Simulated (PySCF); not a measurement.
Cu(THT)(OH), C4H9CuOS (singlet state).
Z-matrix (Å and degrees, PBE0-D3(BJ)/def2-SVP geometry), rows numbered from 1:
```
Cu
S   1  2.1813
C   2  1.8520  1  102.81
C   3  1.5263  2  106.53  1  -107.16
C   4  1.5240  3  107.75  2    30.21
C   5  1.5176  4  105.86  3   -48.53
H   3  1.0984  2  108.26  1   130.96
H   3  1.0978  2  107.47  1    13.62
H   4  1.1006  3  110.57  2   153.33
H   4  1.1024  3  109.65  2   -88.70
H   5  1.1031  4  110.38  3    69.76
H   5  1.1011  4  112.17  3  -170.01
H   6  1.0978  2  108.11  1   -41.36
H   6  1.1009  2  107.96  1  -159.19
O   1  1.7807  2  175.61  3    54.03
H  15  0.9635  1  109.71  3  -137.23
```

Probes without a nucleus sit at each ring's centroid and 1 Å off its mean plane on both sides; NICS is minus the shielding there, NICSzz its component along the normal. Level: GIAO B3LYP/pcSseg-1 (pcSseg-2 on Cu) (PySCF, non-relativistic, gas phase) on the PBE0-D3(BJ)/def2-SVP geometry, one conformer.

Ring bond lengths (Å): S2–C3 1.852, C3–C4 1.526, C4–C5 1.524, C5–C6 1.518, C6–S2 1.838.

Task: Give the NICS values of each ring in ppm.

Result: 
```
          ring                    type  NICS(0)  NICS(1), two faces  NICS(1)zz, two faces  rms pucker (Å)  centre to ring atoms, mean (Å)
S2–C3–C4–C5–C6  5-membered ring with S     -8.2         -4.2 / -4.6           -4.9 / -6.6            0.20                            1.37
```

Task: What do they say, and how far can they be read as aromaticity?

Result: 
- S2–C3–C4–C5–C6: mean NICS(1)zz -5.8 ppm, shielded. C3, C4, C5, C6 have four or more neighbours, so the value isn't read as a sign of a π ring current.

Task: At the second NICS(1) probe listed for ring S2–C3–C4–C5–C6, 1 Å off the ring, what do the in-plane components average?

Result: The isotropic value is a third of the trace: (3 × -4.6 − (-6.6))/2 = -3.6 ppm.

Task: What are the shieldings of the ring atoms and their hydrogens in the same run (means over atoms taken as equivalent)?

Result: 
```csv
atoms,environment,σ isotropic (ppm)
S2,sulfur bonded to 2 C and Cu,485.5
C3 (×2),"carbon bonded to C, S and 2 H",135.9
C4 (×2),carbon bonded to 2 C and 2 H,144.7
H7 (×4),hydrogen on carbon,28.39
H9 (×4),hydrogen on carbon,29.36
```

Task: How do the values depend on the level or the medium?

Result: 
```tsv
level	NICS(0), S2–C3–C4–C5–C6	mean NICS(1)zz, S2–C3–C4–C5–C6
B3LYP/pcSseg-1 (pcSseg-2 on Cu), gas	-8.2	-5.8
PBE/pcSseg-1 (pcSseg-2 on Cu), gas	-8.2	-6.0
PBE0/pcSseg-1 (pcSseg-2 on Cu), gas	-8.6	-6.0
```

The geometry is the same throughout.

Wall-clock times with 16 atoms in the input: B3LYP/pcSseg-1 Cu:pcSseg-2 NMR shielding, 75 s; PBE0/pcSseg-1 Cu:pcSseg-2 NMR shielding, 1.7 min; PBE/pcSseg-1 Cu:pcSseg-2 NMR shielding, 1.9 min. They ran on one thread of Arm Neoverse N1. Each time covers all that its run computed. The hosts were shared, so the times are rough.
